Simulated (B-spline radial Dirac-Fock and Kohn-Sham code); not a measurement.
Rn⁴¹⁺: eigenvalues, ΔSCF and the reference

System: Rn⁴¹⁺ in the configuration 1s2 2s2 2p6 3s2 3p6 3d10 4s2 4p6 4d9.

The density-functional columns are spherical, spin-unpolarised Dirac-Kohn-Sham results without Breit or QED terms: −ε is minus the orbital energy of the initial state and ΔSCF the difference of two total energies. The reference in the last column comes from ΔSCF Dirac-Fock with Breit, self-energy and vacuum polarisation, finite nucleus, configuration average. All numbers are from a B-spline atomic structure program, in eV; a selection of levels is shown. The Kohn-Sham columns are given as differences from the reference. For the 1s level of heavy atoms much of the gap between ΔSCF and the reference is the Breit and QED part, -583.0 eV here; for other levels the error of the functional can be larger.

```
     level  LDA −ε − DF  LDA ΔSCF − DF  Dirac-Fock
    K (1s)       -145.4         +574.2    100217.5
   L1 (2s)       -207.1          -48.0     19885.7
L2 (2p1/2)       -144.3          +54.4     19159.6
L3 (2p3/2)       -173.3           -7.6     16441.9
   M1 (3s)       -124.1          -59.9      6284.8
M2 (3p1/2)       -101.5          -33.4      5962.4
M3 (3p3/2)       -100.1          -38.2      5330.4
M4 (3d3/2)        -75.3           -4.2      4818.6
   N1 (4s)        -62.2          -28.3      2703.5
N2 (4p1/2)        -49.0          -14.8      2557.9
N3 (4p3/2)        -49.4          -17.5      2366.0
 N4,5 (4d)        -30.6           +1.8      2112.1
```

Values without a named source are computed, but for edge energies of neutral atoms, which are taken from tables.
